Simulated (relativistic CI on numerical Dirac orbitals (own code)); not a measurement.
Electric-dipole transitions in Db41+

Method of calculation: Dirac-Coulomb-Breit CI, KLI orbitals optimised for each configuration, QED by a radiative potential, unscaled Slater integrals (own radial code, finite nucleus).

Configurations in the expansion (outside the closed core [Kr] 4d10): 4f¹⁴5s²5p², 4f¹⁴5s5p³, 4f¹⁴5s²5p5d, 4f¹⁴5p⁴, 4f¹⁴5s²5d², 4f¹⁴5s²5p5f, 4f¹⁴5s5p²5d, 4f¹⁴5s²5p5g, 4f¹⁴5s²5f², 4f¹⁴5s5p²5f, 4f¹⁴5p²5d², 4f¹²5s²5p⁴, 4f¹⁴5s²5d5f, 4f¹⁴5s5p²5g, 4f¹⁴5p³5d, 4f¹⁴5s5p5d². Levels of other configurations are missing.

| λ vac (nm) | Lower | Upper | A (s⁻¹) | gf | Branching (%) |
| --- | --- | --- | --- | --- | --- |
| 3.6852 | 4f¹⁴5s²5p5d ³F°2 [6] | 4f¹⁴5s²5d² ³F2 [72] | 3.53e+12 | 3.60e+00 | 43.5 |
| 3.7470 | 4f¹⁴5s5p³ ³D°1 [5] | 4f¹⁴5s5p²5d ³F2 [50] | 3.45e+12 | 3.63e+00 | 50.8 |
| 3.7520 | 4f¹⁴5s5p²5d ³D2 [13] | 4f¹⁴5s5p5d² ³D°2 [108] | 6.12e+12 | 6.46e+00 | 89.5 |
| 3.7578 | 4f¹⁴5s²5p² ³P0 [1] | 4f¹⁴5s²5p5d ³D°1 [7] | 5.20e+12 | 3.30e+00 | 99.3 |
| 3.7742 | 4f¹⁴5s5p³ ³P°2 [4] | 4f¹⁴5s5p²5d ³D2 [44] | 3.89e+12 | 4.15e+00 | 92.8 |
| 3.7849 | 4f¹⁴5s²5p5d ³F°3 [11] | 4f¹⁴5s²5d² ¹G4 [75] | 3.70e+12 | 7.15e+00 | 90.6 |
| 3.7881 | 4f¹⁴5s5p²5d ³D3 [18] | 4f¹⁴5s5p5d² ³F°4 [126] | 4.10e+12 | 7.94e+00 | 90.6 |
| 3.7899 | 4f¹⁴5s5p³ ³P°2 [4] | 4f¹⁴5s5p²5d ³D3 [42] | 3.33e+12 | 5.01e+00 | 88.9 |
| 3.7991 | 4f¹⁴5s²5p² ¹D2 [3] | 4f¹⁴5s²5p5d ³F°3 [24] | 3.41e+12 | 5.17e+00 | 100.0 |
| 3.8205 | 4f¹⁴5s²5p² ¹D2 [3] | 4f¹⁴5s²5p5d ³D°2 [22] | 2.50e+12 | 2.73e+00 | 56.3 |
| 3.8475 | 4f¹⁴5s²5p5d ³D°1 [7] | 4f¹⁴5s²5d² ³F2 [72] | 4.51e+12 | 5.01e+00 | 55.6 |
| 4.4280 | 4f¹⁴5s²5p5d ³F°2 [6] | 4f¹⁴5s5p²5d ³G3 [46] | 2.58e+12 | 5.32e+00 | 82.7 |
| 4.4649 | 4f¹⁴5s²5p5d ³D°1 [7] | 4f¹⁴5s5p²5d ³F2 [50] | 2.80e+12 | 4.19e+00 | 41.3 |
| 4.4725 | 4f¹⁴5s²5p² ¹D2 [3] | 4f¹⁴5s5p³ ¹D°2 [19] | 2.49e+12 | 3.73e+00 | 97.3 |
| 4.5516 | 4f¹⁴5s²5p5d ³P°2 [10] | 4f¹⁴5s5p²5d ³D3 [59] | 2.07e+12 | 4.49e+00 | 74.8 |
| 6.3746 | 4f¹⁴5s²5p5d ³D°3 [29] | 4f¹⁴5s²5p5f ¹G4 [101] | 1.80e+12 | 9.88e+00 | 78.0 |
| 6.5197 | 4f¹⁴5s²5p² ³P2 [8] | 4f¹⁴5s²5p5d ³D°3 [29] | 1.46e+12 | 6.52e+00 | 98.3 |
| 6.7134 | 4f¹⁴5s²5p² ³P1 [2] | 4f¹⁴5s²5p5d ³P°2 [10] | 6.78e+11 | 2.29e+00 | 87.9 |
| 6.7340 | 4f¹⁴5s5p³ ³P°2 [4] | 4f¹⁴5s5p²5d ³D3 [18] | 5.78e+11 | 2.75e+00 | 91.9 |
| 6.8188 | 4f¹⁴5s²5p² ¹D2 [3] | 4f¹⁴5s²5p5d ³F°3 [11] | 5.86e+11 | 2.86e+00 | 100.0 |

Terms are leading LS components. Brackets give the number of a level in order of energy, since labels repeat. The list gives strong lines, with weight on those to low levels, without lines whose two gauges differ by over a factor of 2.5, among the lowest 200 of 684 levels, so that lines to higher ones, which can be the strongest, are missing. Levels whose partners in the same complex of configurations lie outside the list can be far off, and so can their lines. Rates are taken at the computed energies, electric ones in the length gauge.

At this charge energies of transitions that change n are usually good to better than 1 %, and those within a shell (Δn = 0) to a few per cent.

From the table, what is the radiative lifetime of 4f¹⁴5s²5d² ³F2?

The listed rates from this level add up to about 8.05e+12 s⁻¹, 99 % of its decay; with all channels τ = 1.23e-13 s.

LS names give the leading component of a level, which can be under half, so a name can repeat, a term be missing and a line seem to break the LS rules.

Cost: the run behind this took 1 s on one thread (processor not recorded).
